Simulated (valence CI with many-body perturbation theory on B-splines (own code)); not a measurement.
## No LXXX in brief

Computed by valence CI with perturbative core correlation (CI+MBPT): five valence electrons over a frozen Dirac-Fock core [Ar], radial functions for each j: 7 s, 7 p, 8 d, 6 f, 4 g, 1 h, with the one-electron correlation potential Σ1, the two-electron term Σ2, the three-electron term Σ3, Breit, model QED; selected CI, second order for the rest (own B-spline code, finite nucleus).

No measured spectrum was set against this ion. As an estimate, large intervals hold to a few tenths of a per cent, small ones and those within an open d or f shell to about a per cent. The list stops below the first excitations out of the core. Only levels of the ground parity were solved; by the run's estimate the other parity begins above the list, which can be wrong where configurations are misplaced.

Levels are named by their leading jj configuration (3d3/2^4 stands for four electrons in 3d with j = 3/2), which in mixed levels can hold well under half, so a name can repeat and another be missing.

Rates and lifetimes use the calculated energies. Strong lines usually hold to 10 to 20 %, long lifetimes can be off by a factor of two.

What is the ground level?

(3d3/2^4 3d5/2) J=5/2, composition 29 % 3d5 2D + 21 % 3d5 4P + 21 % 3d5 2F, g = 1.199.

What is the ionisation energy?

10662 eV; NIST lists 10660 ± 140 eV (theoretical).

How well does LS coupling describe the low levels?

Among the lowest 10 levels the leading LS term, summed over configurations, holds 40 % on average. For single configurations the figures are 40 % in LS and 100 % in jj coupling. Terms mix most in the J = 5/2 level at 2450.5 × 10³ cm⁻¹, where the leading one holds 27 %.

The calculation behind this took 64 s on one thread of Arm Neoverse V2. The host was shared, so the time is rough.
